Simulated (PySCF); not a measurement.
Isomers of C7H6F4, from PBE0-D3(BJ)/def2-SVP geometry optimisation, gas phase (PySCF). One conformer each, no zero-point energy, no frequencies.

Question: Which is lowest in electronic energy at this level?
A. `F[C@@H]1C=CCC=C1C(F)(F)F`: A = 1834, B = 893.6, C = 694.1 MHz, dipole 4.06 D
B. `[CH3:1][C@@H:2]([C:3]#[C:4][CH2:5][F:6])[C:7]([F:8])=[C:9]([F:10])[F:11]` with C1–C2–C7–F8 91°: A = 1706, B = 515.9, C = 449.6 MHz, dipole 1.19 D
C. `F[C@@H]1C=C(C(F)(F)F)[C@@H]2C[C@H]12`: A = 2145, B = 743.4, C = 654.5 MHz, dipole 2.06 D
D. `[CH2:1]=[CH:2]/[CH:3]=[CH:4]/[C:5](=[CH:6]\[F:7])[C:8]([F:9])([F:10])[F:11]` with C1–C2–C3–C4 179°, C3–C4–C5–C6 179°: A = 1387, B = 721.6, C = 517.2 MHz, dipole 0.97 D

Answer: A. That is `F[C@@H]1C=CCC=C1C(F)(F)F`, 7.8 kcal/mol below the next.

```
                              SMILES                                                                    mapped SMILES      E (Eh)  relative (kcal/mol)  relative (kJ/mol)  dipole (D)
            F[C@@H]1C=CCC=C1C(F)(F)F        [F:1][C@@H:2]1[CH:3]=[CH:4][CH2:5][CH:6]=[C:7]1[C:8]([F:9])([F:10])[F:11]  -668.52738                  0.0                0.0        4.06
F[C@@H]1C=C(C(F)(F)F)[C@@H]2C[C@H]12  [F:1][C@@H:2]1[CH:3]=[C:4]([C:5]([F:6])([F:7])[F:8])[C@@H:9]2[CH2:10][C@H:11]12  -668.51489                  7.8               32.8        2.06
             C=C/C=C/C(=C\F)C(F)(F)F      [CH2:1]=[CH:2]/[CH:3]=[CH:4]/[C:5](=[CH:6]\[F:7])[C:8]([F:9])([F:10])[F:11]  -668.49414                 20.9               87.3        0.97
            C[C@@H](C#CCF)C(F)=C(F)F         [CH3:1][C@@H:2]([C:3]#[C:4][CH2:5][F:6])[C:7]([F:8])=[C:9]([F:10])[F:11]  -668.41617                 69.8              292.0        1.19
```

As drawn, the highest has a C≡C bond, which the lowest lacks.

Timing: 4 timed runs behind this (PBE0-D3(BJ)/def2-SVP geometry optimisation; inputs of 17 atoms) needed 66 s to 8 min of wall time each, on 1 to 2 threads of various AMD EPYC and Intel Xeon processors (where recorded). Some hosts were shared with other jobs, which can slow a run.
